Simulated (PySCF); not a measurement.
Two structures of CH8OSi2, closed shell, reached by relaxing down either side of one saddle point (PBE0-D4/def2-TZVP). Energies are electronic, without zero-point energy. PySCF 2.14 with density fitting (its default auxiliary sets; JK sets also for MP2 and CCSD(T)); basis: def2-TZVPP and def2-QZVPP; cores frozen in the correlated methods. Extrapolation: Hartree–Fock as exp(−7.88 √X), correlation as X^−2.97. First:

| atom | x (Å) | y (Å) | z (Å) |
| --- | --- | --- | --- |
| Si1 | -1.6029 | -0.7307 | 0.3827 |
| Si2 | 0.4024 | -1.8159 | -0.3233 |
| H3 | -1.3602 | 1.3449 | -0.9696 |
| O4 | -1.0310 | 1.1207 | -0.0930 |
| C5 | 0.2842 | 1.6546 | 0.1259 |
| H6 | -1.0677 | -0.4889 | 1.7866 |
| H7 | 0.5411 | -1.8309 | -1.8141 |
| H8 | 1.7240 | -1.3289 | 0.1881 |
| H9 | 0.2880 | -3.2430 | 0.1041 |
| H10 | 1.0011 | 1.2043 | -0.5618 |
| H11 | 0.2557 | 2.7388 | 0.0085 |
| H12 | 0.5428 | 1.3917 | 1.1481 |

Second:

Si1  (-1.156, -0.140, 0.047)
Si2  (0.392, -1.887, 0.327)
H3  (-1.623, -0.153, -1.372)
O4  (-0.524, 1.334, 0.427)
C5  (0.558, 1.900, -0.273)
H6  (-2.323, -0.326, 0.944)
H7  (1.573, -1.705, -0.563)
H8  (0.874, -1.966, 1.733)
H9  (-0.258, -3.180, -0.026)
H10  (0.346, 1.984, -1.346)
H11  (0.734, 2.901, 0.123)
H12  (1.474, 1.311, -0.146)
(Å)

Problem. Which bonds change from the first to the second?

Solution. Si₂H₄ ([SiH][SiH3]) + CH₄O ([CH3][OH]) → CH₈OSi₂ ([CH3][O][SiH2][SiH3]); bonds formed: Si1–H3; dative contacts that become bonds: Si1–O4; bonds broken: H3–O4.

Problem. Give the saddle point's structure and its height above each. (To be estimated.)

Solution. The calculation gives: 98.1 kJ/mol above the first and 317.5 kJ/mol above the second (CCSD(T) at an estimated basis limit (MP2 extrapolated from triple and quadruple zeta, plus CCSD(T) − MP2 in triple zeta)).
```csv
atom,x (Å),y (Å),z (Å)
Si1,-1.3995,-0.4777,0.1242
Si2,0.5498,-1.7941,0.1265
H3,-1.6854,0.9168,-0.6665
O4,-0.8889,1.3337,0.2186
C5,0.3772,1.6989,-0.3076
H6,-1.9716,-0.6914,1.4925
H7,1.3943,-1.5290,-1.0712
H8,1.4077,-1.6364,1.3373
H9,0.0917,-3.2108,0.0646
H10,0.5401,1.2568,-1.2970
H11,0.4226,2.7851,-0.3892
H12,1.1618,1.3479,0.3678
```

The T1 diagnostic stays at or below 0.016. The restricted Hartree–Fock reference is unstable towards an unrestricted one at one or more of these structures.

Losses and insertions of silylenes and their heavier kin drive the gas-phase chemistry of silicon and germanium vapour deposition.

Labels in which every atom is bracketed show which atoms are joined, not bond orders.

For scale, one of the runs: CCSD(T)/def2-TZVPP, 258 basis functions, launched by `OMP_NUM_THREADS=4 python run.py`. Hardware: 4 CPU threads of an Intel Xeon, shared host. Wall time 31 min; peak host memory 5.5 GiB.
